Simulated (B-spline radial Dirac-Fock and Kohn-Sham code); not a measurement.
## Electron momentum distribution of No⁸⁶⁺: Compton profiles

System: the No⁸⁶⁺ ion in the configuration [Ne] 3s2 3p4.

Input file task.json (cfg lists n, l and occupation; rrms is the nuclear radius in fm):

```json
{"items": [{
  "Z": 102,
  "q": 86,
  "cfg": [[1, 0, 2], [2, 0, 2], [2, 1, 6], [3, 0, 2], [3, 1, 4]],
  "A": 259,
  "rrms": 5.8989,
  "do": ["scatter"],
  "s": [0.0, 0.05, 0.1, 0.15, 0.2, 0.25, 0.3, 0.35, 0.4, 0.45, 0.5, 0.6, 0.7, 0.8, 0.9, 1.0, 1.1, 1.2, 1.4, 1.6, 1.8, 2.0, 2.5, 3.0, 3.5, 4.0, 5.0, 6.0],
  "pz": [0, 0.1, 0.14, 0.21, 0.3, 0.43, 0.62, 0.89, 1.3, 1.8, 2.6, 3.8, 5.4, 7.8, 11.0, 16.0, 23.0, 34.0, 48.0, 69.0, 100.0],
  "hv_scatter": [1000, 5000, 8047.8, 30000, 100000, 200000, 500000, 1000000]
}]}
```

Command: `python xray_run.py task.json out`

The computed values come from an atomic code on a B-spline grid: the impulse approximation on Dirac-Fock orbitals of the configuration average with a finite nucleus. pz is in atomic units of momentum; subshell profiles are per electron, for a selection of subshells; open shells are spread over both j values by their weights.

```
  pz   J total   J 2s1/2   J 2p3/2   J 3p3/2
   0    0.3384    0.0224    0.0133    0.0300
0.89    0.3376    0.0223    0.0133    0.0300
 1.3    0.3366    0.0223    0.0133    0.0300
 1.8    0.3350    0.0222    0.0133    0.0300
 2.6    0.3313    0.0221    0.0133    0.0299
 3.8    0.3235    0.0217    0.0133    0.0298
 5.4    0.3088    0.0210    0.0133    0.0292
 7.8    0.2797    0.0197    0.0132    0.0270
  11    0.2339    0.0174    0.0130    0.0217
  16    0.1673    0.0132    0.0123    0.0115
  23    0.1100   0.00776    0.0105   0.00320
  34   0.06692   0.00261   0.00668   0.00164
  48   0.03568  0.000723   0.00304   0.00119
  69   0.01528  0.000529  0.000826  0.000366
 100  0.005994  0.000401  0.000139  5.96e-05
```

J(0) = 0.3384. The 3s1/2 subshell gives the largest part, 27 %.

Mean momentum ⟨p⟩ by subshell (a.u.): 1s1/2 138, 2s1/2 49.5, 2p1/2 63.3, 2p3/2 47.3, 3s1/2 25.8, 3p1/2 30.4, 3p3/2 25.8.
